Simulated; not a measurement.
The numbers below are computed, except where a source is named.
Problem. Successive ionisation energies (eV) of one element, from differences of total energies of ions in their ground configurations, starting at charge 22: 658.80, 690.86, 785.98, 837.11, 889.34, 942.64, 996.98, 1052.3, 1108.7, 1180.1, 1239.4, 1299.7, 1361.0, 1423.2, 1486.3, 1550.4, 1879.3, 1940.3, 2001.7, 2063.4, 2125.3, 2203.8. Code: a radial shooting solver on a logarithmic mesh with Libxc functionals. Model: scalar-relativistic Kohn-Sham, PBEsol, spin-polarised, spherical densities, finite nucleus; open shells are filled with parallel spins first (spin-orbit coupling, left out, can overturn this in heavy ions); Fermi nuclear charge, rms radius 5.5628 fm. Which element is it?

Solution. Polonium (Z = 84). The first species listed is Po22+ in [Kr] 4d10 4f14 5s2, the last Po43+ in [Kr] 4d5.

Timing: 23 timed runs behind this took 0.18 to 0.24 s of wall time each (median 0.21 s), on one thread (processor not recorded).
